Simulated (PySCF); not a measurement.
**`CO[C@@H]1C[C@H](C)[S@@]1=O`, C$_{5}$H$_{10}$O$_{2}$S**

Geometry:
```
atom   x (Å)   y (Å)   z (Å)
  C1  -2.908  -0.059  -0.544
  O2  -1.706   0.672  -0.610
  C3  -0.820   0.376   0.395
  C4   0.529   1.067   0.264
  C5   1.401  -0.130   0.638
  C6   2.621  -0.373  -0.212
  S7   0.007  -1.349   0.285
  O8   0.102  -1.717  -1.126
  H9  -3.433   0.133   0.400
 H10  -3.519   0.276  -1.379
 H11  -2.715  -1.133  -0.636
 H12  -1.266   0.444   1.397
 H13   0.676   1.338  -0.781
 H14   0.655   1.955   0.884
 H15   1.609  -0.178   1.706
 H16   3.222  -1.184   0.193
 H17   3.235   0.523  -0.275
 H18   2.301  -0.651  -1.216
```

Computed, not measured: TDDFT CAM-B3LYP/def2-SVPD circular dichroism and optical rotation, one conformer, gas phase in PySCF 2.14.0. Geometry: GFN2-xTB.

The molecule is flexible and this is one conformer; a measurement averages over conformers.

Stereocentres: C3 S, C5 S, S7 S.

Q: What is the specific rotation at 633, 589.3, 546, 436, 405, 365, 355 nm?

A: [α] in deg dm⁻¹ (g/mL)⁻¹:
```
λ (nm)  origin-invariant length gauge  modified velocity gauge  length gauge (centre of mass)  isotropic polarisability (au)
   633                         +304.2                   +304.0                         +305.2                           89.7
 589.3                         +354.3                   +354.3                         +355.4                           90.1
   546                         +417.5                   +417.7                         +418.8                           90.5
   436                         +682.0                   +684.7                         +684.3                           92.4
   405                         +802.0                   +806.6                         +804.8                           93.3
   365                        +1003.9                  +1013.7                        +1007.4                           94.9
   355                        +1063.5                  +1075.6                        +1067.3                           95.4
```

Q: And for the mirror image at 589.3 nm?

A: -354.3 deg dm⁻¹ (g/mL)⁻¹ (origin-invariant length gauge): the same size and the opposite sign.

Q: What is the molar rotation [Φ] = [α]·M/100 of the geometry above at 589.3 nm?

A: With M = 134.19 g/mol, +475.5 deg cm² dmol⁻¹ (origin-invariant length gauge).

The first excitation lies at 5.19 eV (239 nm) with R = -18.9 × 10⁻⁴⁰ esu² cm² (velocity form).

Run time: the PySCF run behind this (18 atoms in its input) needed 2 min of wall time on one thread of Intel Xeon Platinum 8259CL, with a peak memory of 1.2 GiB. The host was shared, so the time is rough.
